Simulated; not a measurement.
Reactions of CH7FSiSn, SMILES `F[CH]([SiH3])[SnH3]`.

Isolated molecules relaxed with PBE0-D4/def2-TZVP; ΔE leaves out vibrations. CCSD(T)/CBS is the MP2 limit (def2-TZVPP, def2-QZVPP) plus CCSD(T) − MP2 in def2-TZVPP, frozen cores. This one scheme is used for every species. def2 core potentials past Kr. For As, Br, Ge, Sn outer-core shells are correlated without core-valence functions, which leaves a few kJ/mol of doubt a bond. Scalar relativity is left out up to krypton. One conformer a species, not always the lowest.

(1) Order these by ΔE at CCSD(T)/CBS, lowest first. (Estimate.)
A. `F[CH]([SiH3])[SnH3]` + `S[SiH2]Cl` → `[SiH3]S[SiH2]Cl` + `F[CH2][SnH3]`
B. `F[CH]([SiH3])[SnH3]` + `C[SiH2]O` → `O[SiH2][CH2][SnH3]` + `FC[SiH3]`
C. `F[CH]([SiH3])[SnH3]` + `[SiH3]C[AsH2]` → `[SiH3]C[AsH][SiH3]` + `F[CH2][SnH3]`
D. `F[CH]([SiH3])[SnH3]` + `CC=O` → `C[C](=O)[SnH3]` + `FC[SiH3]`
E. `F[CH]([SiH3])[SnH3]` + `[OH][GeH2][SH]` → `[SiH3][O][GeH2][SH]` + `F[CH2][SnH3]`
F. `F[CH]([SiH3])[SnH3]` + HBr → `FC([SiH3])Br` + `[SnH4]`
G. `F[CH]([SiH3])[SnH3]` + `COC=N` → `CO[C](=N)[SnH3]` + `FC[SiH3]`
H. `F[CH]([SiH3])[SnH3]` + `BB[SiH3]` → `B[B]([SiH3])[SnH3]` + `FC[SiH3]`

Largest T1 diagnostic: 0.016, for `B[B]([SiH3])[SnH3]`.

## Answers

(1) E (-26.5 kcal/mol), A (-17.6 kcal/mol), H (-13.2 kcal/mol), C (-8.8 kcal/mol), B (-4.6 kcal/mol), D (+0.3 kcal/mol), G (+2.6 kcal/mol), F (+6.3 kcal/mol).

Wall times of runs on species here (2 to 13 atoms): PBE0-D4/def2-TZVPP single point (20 runs), 0.5 to 7 s each; CCSD(T)/def2-TZVPP single point (20 runs), 0.89 s to 9.5 min each. They ran on 2 to 4 threads of various AMD EPYC, Arm Neoverse and Intel Xeon processors (where recorded). Some hosts were shared with other jobs. The program was a development build.
